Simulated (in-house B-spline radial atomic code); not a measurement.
Ionisation energies with and without relativity, with size and susceptibility from the Dirac run. Dirac energy differences include first-order Breit, QED and recoil terms. NIST's values go from ground level to ground level; the uncertainty of those that are theory runs from under 0.1 % in few-electron ions to several per cent in heavy many-electron ones. Computed with an all-electron radial atomic-structure program (B-spline basis): non-relativistic Hartree-Fock and Dirac-Hartree-Fock, averages of the configuration (point nuclei without relativity, finite nuclei with it).

For ions that NIST doesn't list, the configuration is carried over from the isoelectronic series.

```tsv
ion	configuration	configuration after	ionisation non-relativistic (eV)	ionisation Dirac Breit and QED (eV)	tabulated value (eV)	tabulated kind	radius at density 0.001 (bohr)	diamagnetic susceptibility (10⁻⁶ cm³/mol)
Ho	[Xe] 4f11 6s2	[Xe] 4f11 6s1	4.665	4.971	6.0215	measured	5.241	-64.454
Db	[Rn] 5f14 6d3 7s2	[Rn] 5f14 6d2 7s2	?	?	?	tabulated theory	?	?
Mt	[Rn] 5f14 6d7 7s2	[Rn] 5f14 6d6 7s2	13.192	8.934	-	-	4.558	-65.054
Lv	[Rn] 5f14 6d10 7s2 7p4	[Rn] 5f14 6d10 7s2 7p3	?	?	-	-	?	?
Og	[Rn] 5f14 6d10 7s2 7p6	[Rn] 5f14 6d10 7s2 7p5	10.155	11.470	-	-	4.864	-78.268
```

(1) Fill in the row of Db.

(2) Fill in the row of Lv.

## Answers

(1) ionisation non-relativistic (eV): 8.605; ionisation Dirac Breit and QED (eV): 5.425; tabulated value (eV): 6.8; radius at density 0.001 (bohr): 4.954; diamagnetic susceptibility (10⁻⁶ cm³/mol): -69.823.

(2) ionisation non-relativistic (eV): 7.979; ionisation Dirac Breit and QED (eV): 8.760; radius at density 0.001 (bohr): 4.94; diamagnetic susceptibility (10⁻⁶ cm³/mol): -77.562.

Run times: 20 timed runs behind this took 0.1 to 3.5 s of wall time each (median 1 s), on one thread (processor not recorded).
